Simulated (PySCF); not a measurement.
## C₆ coefficients of unlike pairs at r2SCAN0

Calculated with PySCF 2.14 from the dipole response of each species, C₆(A,B) = (3/π) ∫ α_A(iu) α_B(iu) du, in atomic units, from isotropic polarisabilities. For ions this is the dispersion term alone; charge-induced terms of lower order in 1/R come first.

```json
{"species": "P⁺", "configuration": "[Ne] 3s2 3p2 (3P)", "basis": "aug-cc-pwCVDZ (6s5p3d)", "relativity": "none", "α (bohr³)": "14.51", "C₆ (like pair)": "77.82"}
{"species": "Rn²⁺", "configuration": "[Xe] 4f14 5d10 6s2 6p4 (3P)", "basis": "aug-cc-pVQZ-PP with ECP60MDF (7s7p5d3f2g)", "relativity": "core potential", "α (bohr³)": "15.19", "C₆ (like pair)": "130.3"}
{"species": "Ge", "configuration": "[Ar] 3d10 4s2 4p2 (3P)", "basis": "x2c-TZVPPall with one added diffuse shell each of s, p, d type (7s6p5d1f)", "relativity": "spin-free X2C", "α (bohr³)": "42.25", "C₆ (like pair)": "377.9"}
{"species": "Ne⁺", "configuration": "[He] 2s2 2p5 (2P)", "basis": "dyall-av2z (11s7p2d)", "relativity": "none", "α (bohr³)": "1.166", "C₆ (like pair)": "2.052"}
```

**Question.** Estimate C₆ for Ge with Rn²⁺.

**Answer.** The integral gives 201.1. The combination rule 2 C_A C_B / (C_A α_B/α_A + C_B α_A/α_B) gives 197.7 and the geometric mean 221.9.

No spin-orbit coupling is included, so Rn²⁺, close to jj coupling, stand for model states.

The other pairs:

```json
{"pair": "Ge, P⁺", "C₆": "166.7"}
{"pair": "Rn²⁺, P⁺", "C₆": "98.07"}
{"pair": "Ne⁺, Rn²⁺", "C₆": "14.91"}
{"pair": "Ne⁺, P⁺", "C₆": "10.13"}
{"pair": "Ne⁺, Ge", "C₆": "19.32"}
```
